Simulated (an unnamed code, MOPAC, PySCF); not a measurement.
Ligand exchange on a metal centre used in film growth or etching (Ta Cl-F). All species are isolated molecules in the gas phase, with one isomer of each composition. The end members TaCl5 and TaF5 are trigonal bipyramids. [Ta(Cl)4(F)] is one too, with F axial, while [Ta(Cl)(F)4] is a square pyramid with Cl at the apex. Other isomers can shift energies as small as these.

Quantity: redistribution energy (mixed species minus the weighted end members), in kcal/mol. Semi-empirical values (MOPAC) are differences of heats of formation.

Level 1: frozen-core MP2/def2-TZVPP // PBE-D3(BJ)/def2-SVP (unnamed code)
Level 2: PBE/6-31G* (LANL2DZ on Ta) // PBE-D3(BJ)/def2-SVP (PySCF)
Level 3: frozen-core MP2/6-31G* (LANL2DZ on Ta) // PBE-D3(BJ)/def2-SVP (PySCF)
Level 4: PM6 // PBE-D3(BJ)/def2-SVP (MOPAC)

```
species                                 level 2  level 3  level 4
--------------------------------------  -------  -------  -------
1 of 5 Cl replaced by F: [Ta(Cl)4(F)]     -0.21     1.41    -7.58
4 of 5 Cl replaced by F: [Ta(Cl)(F)4]     -0.07     2.91    -2.78
3 of 5 Cl replaced by F: [Ta(Cl)2(F)3]    -0.61     2.88    -8.86
2 of 5 Cl replaced by F: [Ta(Cl)3(F)2]     0.67     4.30    -4.79
```

Question: What does level 1 give for each?

Answer: 
- 1 of 5 Cl replaced by F: [Ta(Cl)4(F)]: 0.98
- 4 of 5 Cl replaced by F: [Ta(Cl)(F)4]: 1.76
- 3 of 5 Cl replaced by F: [Ta(Cl)2(F)3]: 1.53
- 2 of 5 Cl replaced by F: [Ta(Cl)3(F)2]: 2.37
